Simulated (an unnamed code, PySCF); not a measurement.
Stretching the Ga1–H2 bond in CH5GaO (SMILES [CH3][GaH][OH]) (multiplicity 1 held, fragments rigid). Energies count from the point at 1.570 Å.
Geometry at that point (charge 0, multiplicity 1):
```xyz
8

Ga    -0.204    -0.201    -0.188
H     -1.124    -1.182    -0.999
C      0.234     1.685    -0.523
H      0.710     1.800    -1.499
H      0.908     2.055     0.248
H     -0.672     2.293    -0.527
O      0.589    -0.881     1.285
H      0.383    -1.803     1.461
```

R- and RO- levels are restricted; in cc, def2 and unpolarised 6-31G sets they are followed outwards from rest. Unrestricted levels (U-) break spin symmetry where that is lower. Active spaces are followed from a long bond inwards. Curves can end on different states.

Correlated levels freeze the cores. Filled d and f shells under p-block atoms count as core. Rows in LANL2DZ carry no dispersion term and start afresh at each structure. LANL2DZ brings its own core potentials from Na on.

Programs: unnamed code (Gaussian orbitals); PySCF for LANL2DZ rows. Values without a source in brackets are computed.

```tsv
level	energy at R = 5.025 Å (kJ/mol)
U-HF/LANL2DZ	266.9
U-HF/cc-pVTZ	269.0
U-PBE/cc-pVTZ	326.6
R-r2SCAN/cc-pVTZ	460.4
R-wB97X-V/cc-pVTZ	[?]
R-SCS-MP2/cc-pVTZ	454.3
R-CCSD(T)/cc-pVTZ	288.3
CASSCF(2,2)/cc-pVTZ	[?]
SC-NEVPT2 on CASSCF(2,2)/cc-pVTZ	326.1
```

Restricted coupled cluster fails on a bond stretched this far: the R-CCSD(T) value, which falls below the SC-NEVPT2 one, shows that failure of the method and is not the bond's true energy.

Question: Fill in the missing entries.

Answer: 
- R-wB97X-V/cc-pVTZ, energy at R = 5.025 Å (kJ/mol): 591.2
- CASSCF(2,2)/cc-pVTZ, energy at R = 5.025 Å (kJ/mol): 310.9

Doubts at one or more of the structures used: a spin-contaminated determinant (U-HF/LANL2DZ, U-HF/cc-pVTZ, U-PBE/cc-pVTZ); a restricted determinant that unrestricted orbitals would lower (R-r2SCAN/cc-pVTZ, R-wB97X-V/cc-pVTZ, R-SCS-MP2/cc-pVTZ, R-CCSD(T)/cc-pVTZ); other coupled-cluster roots lie near (R-CCSD(T)/cc-pVTZ); T1 above 0.05 (R-CCSD(T)/cc-pVTZ).

The unnamed code is a quantum-chemistry and plane-wave program.
